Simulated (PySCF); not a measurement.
Magnetic shielding above rings: a mixed set.

Definitions: NICS(0) = −σiso at the ring centroid; NICS(1) = −σiso and NICS(1)zz = −σzz at ±1 Å along the ring normal z. Level: GIAO PBE0/pcSseg-1 (PySCF, non-relativistic, gas phase) on the GFN2-xTB geometries, one conformer each. Atom numbers follow the mapped SMILES.

Problem. Order these rings by mean NICS(1)zz, lowest (most negative) first (ppm).
A. ring C3–C4–C5–C6–C7 in `[CH3:1][O:2][C:3]1=[CH:4][CH:5]=[CH:6]/[C:7]1=[CH:8]\[Cl:9]`
B. ring C4–C5–C6–O7–C8 in `[CH3:1][O:2][CH2:3][c:4]1[cH:5][cH:6][o:7][cH:8]1`
C. ring C3–C4–C6–C7 in `[CH3:1][O:2][C@H:3]1[C:4](=[O:5])[CH:6]=[C:7]1[CH3:8]`
D. ring C3–C4–C5–O6–C7 in `[CH3:1][CH2:2][C@H:3]1[CH:4]=[CH:5][O:6][C:7]1=[O:8]`
E. ring C4–C5–C6–C7–O8 in `[CH3:1][CH2:2][O:3][c:4]1[cH:5][cH:6][cH:7][o:8]1`
F. ring C4–C5–C6–C7–C8 in `[O:1]=[CH:2][O:3][C:4]1=[CH:5][CH2:6][CH2:7][CH2:8]1`

Solution. B (-26.6), E (-23.2), D (-3.9), F (-1.8), C (-0.5), A (3.9).

```tsv
SMILES	ring	NICS(0)	NICS(1)	NICS(1)zz	HOMA	rms pucker (Å)	ring atoms with four or more neighbours
COCc1ccoc1	5-membered ring with O; formal bonds all aromatic	-11.6	-10.2	-26.6	0.47	0.00	0
CCOc1ccco1	5-membered ring with O; formal bonds all aromatic	-12.1	-9.2	-23.2	0.38	0.00	0
CC[C@H]1C=COC1=O	5-membered ring with O; formal bonds 1 double, 4 single	-2.3	-3.0	-3.9	–	0.01	1
O=COC1=CCCC1	5-membered carbocycle; formal bonds 1 double, 4 single	-4.6	-2.9	-1.8	–	0.09	3
CO[C@H]1C(=O)C=C1C	4-membered carbocycle; formal bonds 1 double, 3 single	4.7	-3.8	-0.5	–	0.02	1
COC1=CC=C/C1=C\Cl	5-membered carbocycle; formal bonds 2 double, 3 single	1.4	-1.4	3.9	0.00	0.00	0
```

NICS(0) gives another order. The isotropic NICS(1) gives another order. HOMA uses Krygowski's 1993 parameters; it is left out where a ring has a four-coordinate atom, a triple bond, no multiple bond or a kind of bond without parameters. NICS(1) and NICS(1)zz are means over the two faces.

Run times: 6 timed runs behind this (PBE0/pcSseg-1 NMR shielding; inputs of 16 atoms) needed 17 to 37 s of wall time each (median 27 s), on one thread of various AMD EPYC, Arm Neoverse and Intel Xeon processors (where recorded). Some hosts were shared with other jobs, which can slow a run.
